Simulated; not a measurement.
`C=C[Si](F)(F)Cl` and `F[Si](F)(Cl)S[SiH2]Cl` differ in one atom or group.

PBE0-D4/def2-TZVP geometries, multiplicity 1. Each molecule was computed in one conformer, which needn't be the lowest.

| property | `C=C[Si](F)(F)Cl` |
| --- | --- |
| HOMO energy (ωB97M-V/def2-TZVPP) / eV | -11.02 |
| HOMO energy (PBE0/def2-TZVPP) / eV | -8.78 |
| HOMO energy (PBE/def2-TZVPP) / eV | -7.59 |
| LUMO energy (PBE/def2-TZVPP) / eV | -2.19 |
| HOMO–LUMO gap (B3LYP/def2-TZVPP) / eV | 7.11 |
| HOMO–LUMO gap (ωB97M-V/def2-TZVPP) / eV | 11.98 |

(1) What does the change do to each property? (Estimate.)

Results:

(1) The calculation gave: 
```
                               property  `F[Si](F)(Cl)S[SiH2]Cl`  shift
  HOMO energy (ωB97M-V/def2-TZVPP) / eV                   -10.62   0.40
     HOMO energy (PBE0/def2-TZVPP) / eV                    -8.47   0.31
      HOMO energy (PBE/def2-TZVPP) / eV                    -7.21   0.38
      LUMO energy (PBE/def2-TZVPP) / eV                    -1.38   0.81
  HOMO–LUMO gap (B3LYP/def2-TZVPP) / eV                     7.54   0.43
HOMO–LUMO gap (ωB97M-V/def2-TZVPP) / eV                    12.00   0.02
```

With PBE0 the HOMO rises by 0.31 eV and the LUMO rises by 0.70 eV, so the gap widens by about 0.39 eV. PBE moves the HOMO by 0.38 eV and ωB97M-V by 0.40 eV.

B3LYP here is the variant with VWN-RPA as its local correlation; programs differ in this.

Positive LUMOs are unbound, so they and the gaps depend on the basis.

Wall-clock times of runs on species here (9 atoms): PBE0-D4/def2-TZVPP single point (2 runs), 3.3 to 8 s each on 2 to 4 threads, plus one NVIDIA H100 GPU for one of the runs; PBE0-D4/def2-TZVP vibrational analysis, 2.5 min on 4 threads. The processor was AMD EPYC 7R13 (where recorded). Some hosts and some GPUs were shared with other jobs. The program was a development build.
